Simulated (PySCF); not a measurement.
## From a computed spectrum to the compound

A species of 7 atoms with charge -1 has these harmonic modes (PBE0, small Gaussian bases with core potentials, PySCF 2.14.0):

| cm⁻¹ | km/mol | symmetry |
| --- | --- | --- |
| 35 | 48.5 | a2'' |
| 40 | 12.8 | e' |
| 40 | 12.8 | e' |
| 101 | 0.0 | e'' |
| 101 | 0.0 | e'' |
| 107 | 27.1 | a2'' |
| 114 | 0.0 | a2' |
| 158 | 1.8 | e' |
| 158 | 1.8 | e' |
| 245 | 0.0 | a1' |
| 260 | 118.8 | e' |
| 260 | 118.8 | e' |
| 2256 | 0.0 | a1' |
| 2256 | 7.4 | e' |
| 2256 | 7.4 | e' |

Q: Which species is it, and in which structure?

A: [Nd(CN)3]− (singlet in the valence; each metal's 4f electrons, 4 of them, lie in its core potential, out of spins and levels):
```xyz
7

Nd    0.0000    0.0000    0.0000
C     2.6766    0.0000    0.0000
N     3.8462    0.0000    0.0000
C    -1.3383    2.3180    0.0000
N    -1.9231    3.3309    0.0000
C    -1.3383   -2.3180    0.0000
N    -1.9231   -3.3309    0.0000
```
Ideal gas at 298.15 K and 1 bar: S = 467.8 J/(mol K), Cp = 128.6 J/(mol K), H − H(0 K) = 31.4 kJ/mol (rigid rotor, harmonic modes, spin degeneracy alone, that of the 4f electrons in the core included; the modes under 60 cm⁻¹ make these uncertain). An lcecp potential fixes the number of 4f electrons, so in runs with it no electron can move into or out of that shell; real Nd(II) is rare or takes another configuration.
 The answer isn't unique; the calculation gave this one.

The PySCF run behind this (7 atoms in its input) took 46 s of wall time on 2 threads of Arm Neoverse V1. The host was shared with other jobs.
